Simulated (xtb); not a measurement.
The xtb input:
```
$ xtb mol.xyz --gfn 2 --opt vtight --json

# file mol.xyz
2

F     -0.04696845    -0.00683309    -0.82396231
Cl     0.04888848    -0.00738674     0.82011985
```

Question: Give the total energy at the end of the optimisation at the level xtb 6.7.1 with GFN2-xTB.

Answer: -9.2187 Eh

Question: Give the HOMO-LUMO gap at the level GFN2-xTB.

Answer: 3.87 eV
